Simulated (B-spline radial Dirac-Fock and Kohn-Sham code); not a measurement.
## Characteristic X-ray lines: Bk⁴⁴⁺

System: Bk⁴⁴⁺, configuration [Kr] 4d10 4f7.

The run's input, task.json:

```json
{"items": [{
  "Z": 97,
  "q": 44,
  "cfg": [[1, 0, 2], [2, 0, 2], [2, 1, 6], [3, 0, 2], [3, 1, 6], [3, 2, 10], [4, 0, 2], [4, 1, 6], [4, 2, 10], [4, 3, 7]],
  "A": 247,
  "rrms": 5.8153,
  "do": ["binding"]
}]}
```

Launch: `python xray_run.py task.json out`

Model: multi-electron Dirac-Fock with separately optimised hole states, Breit and Lamb-shift corrections added in first order. Program: a radial finite-basis atomic code. A line energy is the difference of two single-hole energies; the list is a selection of electric-dipole transitions between resolved j subshells. Electron correlation is not included.

```
 line  energy (keV)  wavelength (Å)
 K-N3       130.528        0.094987
 K-N2       130.180        0.095241
 K-M3       126.628        0.097913
 K-M2       125.452        0.098830
 K-L3       112.131         0.11057
 K-L2       107.192         0.11567
L1-N3        24.229         0.51171
L1-N2        23.881         0.51917
L2-N4        23.627         0.52476
L2-N1        22.803         0.54372
L1-M3        20.329         0.60989
L2-M4        20.054         0.61825
L1-M2        19.154         0.64732
L3-N5        18.754         0.66112
L3-N4        18.688         0.66344
L3-N1        17.864         0.69404
L2-M1        17.858         0.69427
L3-M5        15.344         0.80805
L3-M4        15.115         0.82027
L3-M1        12.919         0.95969
```

Values without a named source are computed, but for edge energies of neutral atoms, which are taken from tables.
